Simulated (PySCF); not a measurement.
**ThS at RHF-MP2**

Level: RHF-MP2. basis Th ANO-RCC-VDZP, S ANO-RCC-VDZP; spin-free X2C with a Gaussian nucleus; PySCF 2.14.

```json
{
  "state": "singlet, about 0.2 electrons in the 5f shell (Mulliken)",
  "bond length": "2.365 Å",
  "harmonic wavenumber": "489 cm⁻¹",
  "force constant": "3.96 mdyn/Å",
  "rotational constant Be": "0.1073 cm⁻¹",
  "anharmonicity ωexe": "0.900 cm⁻¹",
  "vibration–rotation constant αe": "0.000278 cm⁻¹"
}
```

Correlated steps freeze 39 core orbitals. These are scalar-relativistic numbers at best; spin–orbit coupling would shift them, the dissociation energy most.
